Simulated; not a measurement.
Reactions of C3H10Si2 (`[SiH3]C1C[SiH2]C1`).

Calculated with an electronic-structure code (gas phase, PBE0-D4/def2-TZVP geometries, no zero-point term in ΔE). CCSD(T)/CBS is the MP2 limit (def2-TZVPP, def2-QZVPP) plus CCSD(T) − MP2 in def2-TZVPP, frozen cores. This one scheme is used for every species, atoms too. For atomizations the MP2-based limit and the directly extrapolated one differ by several kJ/mol either way, and by 10 to 25 for some Ge, Se and Sn compounds, so smaller differences from it don't rank the levels. Open shells (•) are unrestricted, without spin–orbit coupling. Spin–orbit coupling would lower the free atoms: a little for C, Si. Each species was taken in one conformer, which may not be the lowest.

(1) Order these by ΔE at CCSD(T)/CBS, lowest first. (Estimate.)
A. `[SiH3]C1C[SiH2]C1` → `[SiH3]C[SiH]1CC1`
B. `[SiH3]C1C[SiH2]C1` → `C=C([SiH3])[SiH2]C`
C. `[SiH3]C1C[SiH2]C1` → `C[SiH]1C[SiH2]C1`
D. `[SiH3]C1C[SiH2]C1` → 3 C• + 10 H• + 2 Si•
E. `[SiH3]C1C[SiH2]C1` → `[SiH3]CC1C[SiH2]1`

Largest T1 diagnostic: 0.012, for Si•.

Results:

(1) C (-32.4 kcal/mol), B (-7.6 kcal/mol), A (+1.2 kcal/mol), E (+13.8 kcal/mol), D (+1282.7 kcal/mol).

Wall-clock times of runs on species here (15 atoms): PBE0-D4/def2-TZVPP single point (5 runs), 3.7 to 6 s each; CCSD(T)/def2-TZVPP single point (5 runs), 7.4 to 22 min each. They ran on 4 threads of various AMD EPYC, Arm Neoverse and Intel Xeon processors. The hosts were shared with other jobs. The program was a development build.
